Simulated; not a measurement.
One geometry of C2H6AlFO, SMILES `C[O][Al]([CH3])[F]`, several functionals.

```yaml
crystal:
  periodic: [false, false, false]
  atoms:
    - {symbol: C, position_ang: [-1.898037, 1.184575, -0.261317]}
    - {symbol: O, position_ang: [-0.945301, 0.193934, -0.003919]}
    - {symbol: Al, position_ang: [0.726557, 0.070114, -0.063698]}
    - {symbol: C, position_ang: [1.633346, -1.568929, 0.399671]}
    - {symbol: F, position_ang: [1.585706, 1.402572, -0.534757]}
    - {symbol: H, position_ang: [-2.585332, 0.849055, -1.044794]}
    - {symbol: H, position_ang: [-2.487098, 1.381488, 0.640355]}
    - {symbol: H, position_ang: [-1.444463, 2.128079, -0.585872]}
    - {symbol: H, position_ang: [2.210456, -1.948218, -0.448244]}
    - {symbol: H, position_ang: [2.341786, -1.406422, 1.216559]}
    - {symbol: H, position_ang: [0.927778, -2.343147, 0.706416]}
basis:
  gaussian: {orbitals: def2-TZVPP}
hamiltonian: {xc: {name: wB97X-V}}
output: {orbitals: {seedname: orbitals}}
```

```sh
$ dft run in.yaml --threads 4 --pin off --events-out ev --progress --plain --max-ram 10444MiB
```

Output, abridged:

```
Functional definition: wB97X-V
1309 factors; their error is unknown
321 factors; integrals over basis functions are off by at most 1.1e-5 eV
mean field evaluation 1: about -13529.1261 eV, gradient 6.4e1 eV
mean field evaluation 2: about -13529.5412 eV, gradient 6.7e1 eV
mean field evaluation 4: about -13536.2464 eV, gradient 2.1e0 eV
mean field evaluation 8: about -13536.2670 eV, gradient 4.3e-2 eV
mean field evaluation 16: about -13536.2688 eV, gradient 5.6e-5 eV
mean field -13536.26875978 eV, -497.4487017096 hartree, gradient 3.0e-5 eV, S^2 0.000000; 0 other end points of the search recorded, 0 dependent functions left out
reference -13536.26875745 eV, -497.4487016239 hartree; 24, 24 occupied and 226, 226 virtual orbitals, 1309 factors
Total energy: -13536.26875745 eV, -497.4487016239 hartree
```

Hardware: 4 threads of an Arm Neoverse V2 on a shared host. Wall time 5.5 s, peak host memory 0.69 GiB.

The same input with `hamiltonian: {xc: {name: r2SCAN0}, dispersion: d4}` (abridged; 3.3 s):

```
Functional definition: r2SCAN0
mean field evaluation 16: about -13534.4383 eV, gradient 4.4e-5 eV
mean field -13534.43828857 eV, -497.3814331331 hartree, gradient 4.4e-5 eV, S^2 0.000000
Total energy: -13534.48932486 eV, -497.3833086823 hartree
```

With the line `hamiltonian: {xc: pbe0, dispersion: d4}` (abridged; 1.9 s):

```
Functional definition: PBE0
mean field evaluation 16: about -13528.9379 eV, gradient 3.6e-5 eV
mean field -13528.93788786 eV, -497.1792971354 hartree, gradient 3.6e-5 eV, S^2 0.000000
Total energy: -13529.08394937 eV, -497.1846647967 hartree
```

With the line `hamiltonian: {xc: {name: CAM-B3LYP}, dispersion: d4}` (abridged; 2.2 s):

```
Functional definition: CAM-B3LYP
mean field evaluation 16: about -13537.4012 eV, gradient 3.4e-5 eV
mean field -13537.40123599 eV, -497.4903194425 hartree, gradient 3.4e-5 eV, S^2 0.000000
Total energy: -13537.54928283 eV, -497.4957600636 hartree
```

With the line `hamiltonian: {xc: {name: BHLYP}, dispersion: d4}` (abridged; 2.1 s):

```
Functional definition: BHLYP
mean field evaluation 16: about -13536.4026 eV, gradient 2.9e-5 eV
mean field -13536.40262643 eV, -497.4536212181 hartree, gradient 2.9e-5 eV, S^2 0.000000
Total energy: -13536.61338117 eV, -497.4613663120 hartree
```

With the line `hamiltonian: {xc: {name: B97M-V}}` (abridged; 6.5 s):

```
Functional definition: B97M-V
mean field evaluation 16: about -13536.4434 eV, gradient 3.3e-4 eV
mean field -13536.44336051 eV, -497.4551181678 hartree, gradient 1.8e-5 eV, S^2 0.000000
Total energy: -13536.44343048 eV, -497.4551207393 hartree
```
